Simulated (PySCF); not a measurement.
## Substituent chemical shifts

Parent skeleton `[CH2:1]1[CH2:2][S:3][CH2:4][S:5][CH2:6]1`; one hydrogen on atom 4 is replaced by X. Hydrogens on one atom are averaged.

- structure optimised with GFN2-xTB
- shieldings: GIAO PBE0/pcSseg-1
- code: PySCF 2.14
- fast rotation and ring inversion assumed for equivalent nuclei, non-relativistic Hamiltonian, no solvent model, a single conformation

Chemical shifts δ = σref − σ; 13C (σ = 186.93 ppm), 1H (σ = 31.72 ppm) against TMS; 33S (σ = 503.73 ppm) against CS2, all at this level.

Parent (X = H): C1 31.6, C2/C6 38.6, S3/S5 42.1, C4 45.9, H(C1) 1.98, H(C2)/H(C6) 2.71, H(C4) 3.78 ppm. Effects are Δδ = δ(X) − δ(H), positive for deshielding.

Known members:
| X | C1 | C2/C6 | S3/S5 | C4 | H(C1) | H(C2)/H(C6) | H(C4) |
| --- | --- | --- | --- | --- | --- | --- | --- |
| allyl | -0.7 | -7.8 | +15.8 | +8.3 | +0.07 | +0.05 | -0.62 |

Four more derivatives gave (Δδ, ppm):
| compound | C1 | C2/C6 | S3/S5 | C4 | H(C1) | H(C2)/H(C6) | H(C4) |
| --- | --- | --- | --- | --- | --- | --- | --- |
| 1 | -0.8 | +0.7 | +46.0 | +49.9 | -0.15 | +0.12 | +2.20 |
| 2 | -1.0 | -4.2 | +62.9 | -7.6 | +0.09 | +0.40 | +0.13 |
| 3 | -1.5 | +1.2 | +46.9 | +15.0 | -0.07 | +0.17 | +0.30 |
| 4 | -0.8 | -6.2 | +36.0 | -1.1 | +0.10 | +0.16 | +0.27 |

Their substituents are CH2CN, CH=NMe, CN, OCHF2. Which is which?

Results:

1: X = OCHF2 (FC(F)OC1SCCCS1); 2: X = CN (N#CC1SCCCS1); 3: X = CH2CN (N#CCC1SCCCS1); 4: X = CH=NMe (C/N=C\C1SCCCS1).

Time and hardware: 6 timed runs behind this (PBE0/pcSseg-1 NMR shielding; inputs of 14 to 21 atoms) took 33 s to 1.7 min of wall time each (median 42 s), on one thread of AMD EPYC or Arm Neoverse V1 (where recorded). Some hosts were shared with other jobs.
